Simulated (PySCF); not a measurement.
**C5H9O2S: g tensor and hyperfine couplings**

Compound: C₅H₉O₂S (doublet state).
SMILES with atom numbers: `[CH3:1][CH2:2][C:3]([CH:4]=[O:5])[S@@:6]([CH3:7])=[O:8]` (hydrogens: H9, H10, H11 on C1; H12, H13 on C2; H14 on C4; H15, H16, H17 on C7)

Geometry (GFN2-xTB, Å), atoms numbered from 1 in this order:
```xyz
17
C5H9O2S angstrom
C     -1.667   -1.247    0.043
C     -1.075    0.024   -0.558
C     -0.177    0.753    0.368
C     -0.059    2.168    0.326
O     -0.628    2.880   -0.492
S      0.674   -0.152    1.636
C      2.016   -0.812    0.523
O      1.329    0.821    2.502
H     -0.900   -1.991    0.242
H     -2.177   -1.021    0.976
H     -2.389   -1.677   -0.646
H     -0.520   -0.236   -1.469
H     -1.866    0.713   -0.873
H      0.637    2.590    1.068
H      1.563   -1.422   -0.249
H      2.677   -1.407    1.145
H      2.554    0.028    0.098
```

The hyperfine couplings belong to this conformer and change with its torsions.

The calculation used UKS B3LYP, pcH-1 on C H O S, non-relativistic, mean-field spin-orbit, GIAO (PySCF 2.14.0). Isolated species at its GFN2-xTB geometry (one conformer only). Couplings are sensitive to structure, and on GFN2-xTB geometries they can be far from those on DFT ones. The SCF solution wasn't tested for stability.

| Quantity | Value |
| --- | --- |
| g1, g2, g3 | 2.00242, 2.00399, 2.00911 |
| g_iso | 2.00518 |
| Form of g | rhombic: the two nearest values differ by 23 % of g3 − g1 |
| ⟨S²⟩ | 0.7636 (exact 0.7500) |
| α and β electrons | 36, 35 |
| Total energy | -744.51072 Eh |

Isotropic coupling and dipolar principal values T1 to T3, in mT (MHz turned into mT with g_iso):

```tsv
atom	isotope	a_iso	of which spin–orbit	T1	T2	T3	Mulliken spin population
C1	13C	0.33	0.00	-0.07	-0.05	0.12	0.01
C2	13C	-0.74	0.00	-0.07	0.01	0.06	-0.05
C3	13C	2.22	0.00	-2.00	-1.95	3.96	0.70
C4	13C	-1.22	0.00	-0.46	0.13	0.33	-0.11
O5	17O	-0.76	-0.03	-3.46	1.70	1.76	0.31
S6	33S	0.92	0.00	-0.25	-0.11	0.36	0.01
C7	13C	2.27	0.00	-0.25	-0.23	0.48	0.06
O8	17O	-0.03	0.00	-0.33	0.09	0.24	0.01
H9	1H	-0.06	0.00	-0.08	-0.05	0.13	0.00
H10	1H	-0.03	0.00	-0.09	-0.07	0.17	0.00
H11	1H	-0.04	0.00	-0.06	-0.04	0.11	0.00
H12	1H	3.60	0.00	-0.14	-0.10	0.24	0.04
H13	1H	0.92	0.00	-0.16	-0.05	0.21	0.01
H14	1H	0.07	0.00	-0.19	-0.06	0.25	0.00
H15	1H	-0.17	0.00	-0.15	-0.03	0.19	0.00
H16	1H	0.30	0.00	-0.14	-0.05	0.18	0.01
H17	1H	-0.14	0.00	-0.17	-0.01	0.19	0.00
```

The Mulliken spin populations are largest on C3 (+0.70), O5 (+0.31), C4 (-0.11) and C7 (+0.06). The positive populations add up to 1.17 and the negative ones to -0.17, together 2S = 1. The angles at C3 add up to 359.8°, so it is planar.

Axes: g2 points within 13° of the C2–C3 bond.

Under fast tumbling the dipolar parts average out, and these isotropic splittings remain: 1 × 1H (H12, I = 1/2, 2 lines) with 3.60 mT, 1 × 1H (H13, I = 1/2, 2 lines) with 0.92 mT, 1 × 1H (H14, I = 1/2, 2 lines) with 0.07 mT and 3 × 1H (H9/H10/H11, I = 1/2, 4 lines) with 0.04 mT.

Means are taken over nuclei equivalent by connectivity, which assumes that they swap fast.

The 17O coupling of O5 (-21.3 MHz) shows only in satellite lines or after enrichment, since that isotope makes up about 0.038 % of natural oxygen.

The 33S coupling of S6 (25.7 MHz) shows only in satellite lines or after enrichment, since that isotope makes up about 0.76 % of natural sulfur.

β density exceeds α density at some nuclei, such as C4 (-0.0307) and C2 (-0.0184), spin density in bohr⁻³. In a single determinant that takes different orbitals for the two spins, that is spin polarisation.

On one thread of an Arm Neoverse V2, no GPU, on a shared host, this took 2.3 min (with the writing of density and orbital grids) and 1.1 GiB of memory at its peak.
